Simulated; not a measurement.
Results of a calculation; reference values are marked as such.
Th I, configuration [Rn] 6d2 7s2. Code: a radial shooting solver on a logarithmic mesh with Libxc functionals. Model: non-relativistic Kohn-Sham, PBE, spin-unpolarised, spherical densities, point nucleus; relativity is left out, which matters for an element this heavy.

Normalised radial functions P(r) = r R(r), r in bohr:

r	6d
0.003305	0.0001
0.004588	0.0003
0.006319	0.0006
0.008772	0.0016
0.01208	0.0037
0.01664	0.0085
0.02309	0.0187
0.0318	0.0378
0.04415	0.0702
0.0608	0.1110
0.08372	0.1411
0.1162	0.1179
0.1601	0.0078
0.2222	-0.1487
0.306	-0.1939
0.4214	-0.0223
0.585	0.2463
0.8056	0.2948
1.118	-0.0096
1.54	-0.4287
2.138	-0.6561
2.944	-0.5854
4.054	-0.3760
5.628	-0.1716
7.751	-0.0531
10.76	-0.0094
14.82	-0.0008

6d: eigenvalue -4.607 eV, 3 radial nodes at r = 0.163, 0.433, 1.11 bohr, <r> = 2.87 bohr, 90 % of the charge inside 4.40 bohr.

Timing: the calculation behind this needed 0.17 s of wall time on one thread (processor not recorded).
